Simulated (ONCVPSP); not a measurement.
**Plane-wave convergence, ONCV potential for P (Z = 15)**

```
Element                 : P
Generator               : ONCVPSP 4.0.1
Type                    : optimised norm-conserving Vanderbilt (ONCV)
Functional              : PBEsol
Relativity              : scalar-relativistic
Frozen core             : [Ne]
Valence charge          : 5
Reference configuration : 3s2 3p2.75 (charge +0.25)
Partial waves           : 3s: rc 1.45 bohr, ncon 4, nbas 8, qcut 3.8 1/bohr, 1 projector; 3p: rc 1.45 bohr, ncon 4, nbas 8, qcut 6.6 1/bohr, 2 projectors, debl 2.1 Ha; d scattering state at 0.16 Ha: rc 1.60 bohr, ncon 3, nbas 7, qcut 6.8 1/bohr, 2 projectors, debl 2.2 Ha
Local potential         : polynomial inside 1.40 bohr (lpopt 5, dvloc0 6 Ha)
Core correction         : Teter function, fcfact 5.25, rcfact 1.6
```

Task: For each optimised wave give the share of its norm inside rc, the residual kinetic energy above qcut (Ha) and the cutoffs (Ha) for errors of 10, 1, 0.1 and 0.01 mHa per electron.

Result:

```
         wave  norm inside rc  residual KE  10 mHa  1 mHa  0.1 mHa  0.01 mHa
           3s           0.295      6.6e-03     6.5   19.7     70.1      83.6
           3p           0.182      4.3e-05     3.0    4.6     11.9      83.8
p projector 2           0.101      3.3e-03     5.5   63.2    124.0     143.9
d projector 1           0.128      2.2e-05     9.8   15.7     20.2      34.2
d projector 2           0.145      8.2e-04    17.3   22.8     44.5      93.5
```

The occupied waves need 20 Ha and 70 Ha for 1 and 0.1 mHa. The cutoffs count occupied waves only; projector 2 of the p channel, the hardest unoccupied one, needs 63 Ha at the loose tolerance.

The ONCVPSP run behind this took 2.8 s on one thread (processor not recorded).
